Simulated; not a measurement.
C₁₄H₁₀N₂O₄W⁻, that is trans-W(py)2(CO)4 with one electron more. Total charge -1; doublet. Geometry r2SCAN-D4/def2-SVP, that of the neutral singlet; atoms count from 1.

```csv
atom,x (Å),y (Å),z (Å)
W1,0.0009,-0.0001,0.0001
N2,-0.3388,-1.2013,-1.8465
C3,-0.0103,-0.7246,-3.0719
C4,-0.2074,-1.4441,-4.2462
C5,-0.7696,-2.7209,-4.1831
C6,-1.1114,-3.2202,-2.9244
C7,-0.8835,-2.4412,-1.7945
H8,0.4270,0.2761,-3.0902
H9,0.0829,-0.9939,-5.1985
H10,-0.9366,-3.3098,-5.0887
H11,-1.5547,-4.2115,-2.8040
H12,-1.1401,-2.8055,-0.7973
N13,0.3394,1.2014,1.8466
C14,1.4997,1.1192,2.5422
C15,1.7474,1.8523,3.6982
C16,0.7679,2.7214,4.1833
C17,-0.4309,2.8129,3.4728
C18,-0.6057,2.0471,2.3246
H19,2.2468,0.4319,2.1391
H20,2.7077,1.7330,4.2057
H21,0.9340,3.3106,5.0889
H22,-1.2386,3.4732,3.7974
H23,-1.5325,2.0973,1.7487
C24,0.7641,1.6672,-0.8991
O25,1.2105,2.6746,-1.2656
C26,-0.6805,-1.3762,1.3467
O27,-1.0322,-2.0530,2.2223
C28,1.8251,-0.9156,-0.0665
O29,2.8104,-1.5068,-0.2339
C30,-1.9062,0.6236,-0.3819
O31,-2.9850,0.8830,-0.7243
```

In the def2 sets W takes a core potential; there is no spin–orbit coupling. Single mean-field runs in def2-TZVP are fitted with def2-universal-jkfit. The highest occupied level of the charge -1 doublet lies above zero (up to 0.94 eV). By energy differences its removal costs 0.33 eV (vertical, to the charge 0 singlet, at PBE0-D4/def2-TZVP); self-interaction error and the lack of diffuse functions both raise the level.

Estimate the Mulliken populations of the heavy atoms from the PBE0/def2-TZVP orbitals of the program.


```
atom  charge (e)  spin (α − β)  d electrons
  W1       -0.12         -0.04         4.76
  N2       -0.20          0.16            –
  C3        0.01          0.09            –
  C4       -0.15         -0.02            –
  C5       -0.18          0.26            –
  C6       -0.15         -0.02            –
  C7        0.01          0.09            –
 N13       -0.20          0.16            –
 C14        0.01          0.09            –
 C15       -0.15         -0.02            –
 C16       -0.18          0.26            –
 C17       -0.15         -0.02            –
 C18        0.01          0.09            –
 C24        0.06          0.01            –
 O25       -0.19          0.00            –
 C26        0.06          0.01            –
 O27       -0.19          0.00            –
 C28        0.06          0.01            –
 O29       -0.19          0.00            –
 C30        0.06          0.01            –
 O31       -0.19          0.00            –
```
Mulliken values and Mayer orders depend strongly on the basis.

Where does the spin sit?

Summed by element: W -0.04, N 0.32, C 0.79, H -0.07, O 0.00, of 1 unpaired in all. Largest on single atoms: C5 0.26, C16 0.26, N2 0.16.

And the Mayer bond orders between bonded heavy atoms (over 0.3)?

W1–N2 0.53 (2.23 Å); W1–N13 0.53 (2.23 Å); W1–C24 1.17 (2.04 Å); W1–C26 1.17 (2.04 Å); W1–C28 1.17 (2.04 Å); W1–C30 1.17 (2.04 Å); N2–C3 1.22 (1.36 Å); N2–C7 1.22 (1.36 Å); C3–C4 1.52 (1.39 Å); C4–C5 1.33 (1.40 Å); C5–C6 1.33 (1.40 Å); C6–C7 1.52 (1.39 Å); N13–C14 1.22 (1.36 Å); N13–C18 1.22 (1.36 Å); C14–C15 1.52 (1.39 Å); C15–C16 1.33 (1.40 Å); C16–C17 1.33 (1.40 Å); C17–C18 1.52 (1.39 Å); C24–O25 2.14 (1.16 Å); C26–O27 2.14 (1.16 Å); C28–O29 2.14 (1.16 Å); C30–O31 2.14 (1.16 Å).
